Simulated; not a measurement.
Input (r2SCAN0/def2-TZVPD):

Input:
```yaml
crystal:
  periodic: [false, false, false]
  atoms:
    - {symbol: F, position_ang: [-0.00000000, 0.00000000, -0.00000000]}
    - {symbol: F, position_ang: [1.21776579, 1.56516803, 1.50830038]}
    - {symbol: H, position_ang: [0.74820424, 0.96165073, 0.92671083]}
    - {symbol: F, position_ang: [-2.45524065, 0.31031914, 0.28839191]}
    - {symbol: H, position_ang: [-1.50851788, 0.19066236, 0.17719011]}
    - {symbol: F, position_ang: [0.62453268, 0.47153360, -2.36543644]}
    - {symbol: H, position_ang: [0.38371746, 0.28971370, -1.45334151]}
    - {symbol: F, position_ang: [0.61294219, -2.34702077, 0.56874415]}
    - {symbol: H, position_ang: [0.37659618, -1.44202679, 0.34944058]}
basis:
  gaussian:
    orbitals: def2-TZVPD
hamiltonian:
  xc: {name: r2SCAN0}
total_charge: -1
output: {forces: true}
```

End of the output:

```
mean field evaluation 16: about -13653.4445 eV, gradient 2.5e-5 eV
mean field -13653.44453422 eV, -501.7548319953 hartree, gradient 1.9e-5 eV, S^2 0.000000; 0 other end points of the search recorded, 0 dependent functions left out
the calculation of the forces begins
reference -13653.44455687 eV, -501.7548328279 hartree; 25, 25 occupied and 211, 211 virtual orbitals, 1189 factors
Total energy: -13653.44455687 eV, -501.7548328279 hartree
Atom 0 at    -0.000000     0.000000    -0.000000 Å, force     0.000000    -0.000000    -0.000000 eV/Å
Atom 1 at     1.217766     1.565168     1.508300 Å, force    -0.226558    -0.291190    -0.280610 eV/Å
Atom 2 at     0.748204     0.961651     0.926711 Å, force     0.174027     0.223673     0.215546 eV/Å
Atom 3 at    -2.455241     0.310319     0.288392 Å, force     0.456783    -0.057733    -0.053654 eV/Å
Atom 4 at    -1.508518     0.190662     0.177190 Å, force    -0.350870     0.044347     0.041213 eV/Å
Atom 5 at     0.624533     0.471534    -2.365436 Å, force    -0.116191    -0.087726     0.440075 eV/Å
Atom 6 at     0.383717     0.289714    -1.453342 Å, force     0.089250     0.067385    -0.338036 eV/Å
Atom 7 at     0.612942    -2.347021     0.568744 Å, force    -0.114034     0.436649    -0.105811 eV/Å
Atom 8 at     0.376596    -1.442027     0.349441 Å, force     0.087593    -0.335405     0.081277 eV/Å
Dipole moment:     0.000000    -0.000000    -0.000000 e Å
```

It need not be the lowest isomer of its formula.
